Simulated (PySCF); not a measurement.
States of one metal complex from SC-NEVPT2 in the d shell, PySCF, above the ground state:

| 2S+1 | degeneracy | energy / cm⁻¹ | f (electric dipole) |
| --- | --- | --- | --- |
| 2 | 3 | 0 | – |
| 2 | 2 | 41547 | 0 |

Which of these complexes, all computed at model or optimised geometries, gave the data?
A. [V(CN)6]2- (d1, octahedral)
B. Ti(CH3)3 (d1, trigonal pyramidal)
C. [MnF4]2+ (d1, tetrahedral)
D. TiCl3 (d1, trigonal planar)

A. [V(CN)6]2- (d1, octahedral) has 2T2g, then 2Eg at 41547 cm⁻¹ (NEVPT2). The others: [MnF4]2+ (d1, tetrahedral) has 2E, then 2T2 at 18455 cm⁻¹ (NEVPT2); Ti(CH3)3 (d1, trigonal pyramidal) has 2A1, then 2E at 4346, 2E at 17774 cm⁻¹ (NEVPT2); TiCl3 (d1, trigonal planar) has 2A1', then 2E'' at 4020, 2E' at 14912 cm⁻¹ (NEVPT2).

The d shell alone is too small an active space for [V(CN)6]2- (an active orbital has only 0.61 squared overlap with the free ion's shell): its levels, fitted parameters, g values and moments show what this model gives and aren't sound predictions.

The d shell alone is too small an active space for [MnF4]2+ (an active orbital has only 0.56 squared overlap with the free ion's shell): its levels, fitted parameters, g values and moments show what this model gives and aren't sound predictions.

On [V(CN)6]2-: Charge-transfer states lie outside this active space and may come lower than some of these levels. The ground state is orbitally degenerate in this regular structure, which would distort (Jahn–Teller). NEVPT2 lifts 2Eg from 36166 to 41547 cm⁻¹; on the d shell alone it tends to overshoot states that fill the eg-type orbitals. NEVPT2 on the d shell alone tends to put d–d bands too high for such charged or covalently bound ions.

Timing: 4 timed runs behind this (inputs of 4 to 13 atoms) took 3.1 to 44 s of wall time each, on one thread of various Arm Neoverse and Intel Xeon processors. The hosts were shared with other jobs, which can slow a run.
